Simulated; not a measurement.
Reactions of C₂H₉AlGe (`C[CH]([AlH2])[GeH3]`).

Computed with an electronic-structure code on PBE0-D4/def2-TZVP structures; ΔE is electronic, products minus reactants. CCSD(T)/CBS is the MP2 limit (def2-TZVPP, def2-QZVPP) plus CCSD(T) − MP2 in def2-TZVPP, frozen cores. This one scheme is used for every species. DFT in def2-TZVPP. For Ge outer-core shells are correlated without core-valence functions, which leaves a few kJ/mol of doubt a bond. Scalar relativity is left out up to krypton. One conformer a species, not always the lowest. Close contacts that the SMILES don't draw, and that count in the energies: O···Al 2.06 Å in `C[CH]([AlH2])OC=O`.

```json
{"reaction": "`C[CH]([AlH2])[GeH3]` + `O=CO` → `C[CH]([AlH2])OC=O` + GeH₄", "r2SCAN-D4 (kcal/mol)": "14.2", "CCSD/CBS(def2) (kcal/mol)": "17.4", "ωB97X-V (kcal/mol)": "14.5", "CCSD(T)/CBS(def2) (kcal/mol)": "17.1"}
{"reaction": "`C[CH]([AlH2])[GeH3]` + `N=C[SiH3]` → `[AlH2]/[N]=C\\[SiH3]` + `C[CH2][GeH3]`", "r2SCAN-D4 (kcal/mol)": "-22.6", "CCSD/CBS(def2) (kcal/mol)": "-20.4", "ωB97X-V (kcal/mol)": "-20.8", "CCSD(T)/CBS(def2) (kcal/mol)": "-20.1"}
{"reaction": "`C[CH]([AlH2])[GeH3]` + `C=N` → `C=[N][GeH3]` + `C[CH2][AlH2]`", "r2SCAN-D4 (kcal/mol)": "-1.4", "CCSD/CBS(def2) (kcal/mol)": "-0.2", "ωB97X-V (kcal/mol)": "-1.6", "CCSD(T)/CBS(def2) (kcal/mol)": "0.2"}
{"reaction": "`C[CH]([AlH2])[GeH3]` + H₂S → `[AlH2][CH](S)[GeH3]` + CH₄", "r2SCAN-D4 (kcal/mol)": "-3.6", "CCSD/CBS(def2) (kcal/mol)": "-2.5", "ωB97X-V (kcal/mol)": "-2.8", "CCSD(T)/CBS(def2) (kcal/mol)": "-3.0"}
```

Largest T1 diagnostic: 0.016, for `O=CO`.

Wall-clock times of runs on species here (3 to 13 atoms): PBE0-D4/def2-TZVPP single point (13 runs), 0.25 to 4.2 s each; PBE0-D4/def2-TZVP vibrational analysis (10 runs), 1.7 s to 2.8 min each. They ran on 2 to 4 threads of various AMD EPYC, Arm Neoverse and Intel Xeon processors (where recorded). Some hosts were shared with other jobs. The program was a development build.
